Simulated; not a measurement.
Values are calculated unless marked as measured or tabulated.
Species: Np25+. Configuration: [Xe] 4f14 (the NIST ground configuration).

Code: a radial shooting solver on a logarithmic mesh with Libxc functionals. Model: scalar-relativistic Kohn-Sham, PBEsol, spin-polarised, spherical densities, finite nucleus; Fermi nuclear charge, rms radius 5.7436 fm.

Energy parts (eV):
total: -775560.98
kinetic: 916019.93
electron-nucleus: -1923355.89
Hartree: 244006.16
exchange-correlation: -12231.18

Orbitals (lengths in bohr, moments of r in powers of bohr):
| orbital | occ. | eigenvalue (eV) | <r^2> |
|---|---|---|---|
| 1s | 2 | -119622.1 | 0.0002542 |
| 2s | 2 | -22977.96 | 0.003790 |
| 2p | 6 | -19144.40 | 0.003404 |
| 3s | 2 | -6284.232 | 0.02424 |
| 3p | 6 | -5221.697 | 0.02606 |
| 3d | 10 | -4313.566 | 0.02170 |
| 4s | 2 | -2057.726 | 0.1108 |
| 4p | 6 | -1708.351 | 0.1290 |
| 4d | 10 | -1362.033 | 0.1392 |
| 4f | 14 | -998.0770 | 0.1339 |
| 5s | 2 | -887.9205 | 0.4268 |
| 5p | 6 | -766.7864 | 0.5102 |

The highest occupied level is 5p at -766.79 eV. Summed over all electrons, <r^2> = 8.627 bohr^2, which gives a Langevin (diamagnetic) susceptibility term of -6.83 x 10^-6 cm^3/mol.

The run behind this needed 0.23 s of wall time on one thread (processor not recorded).
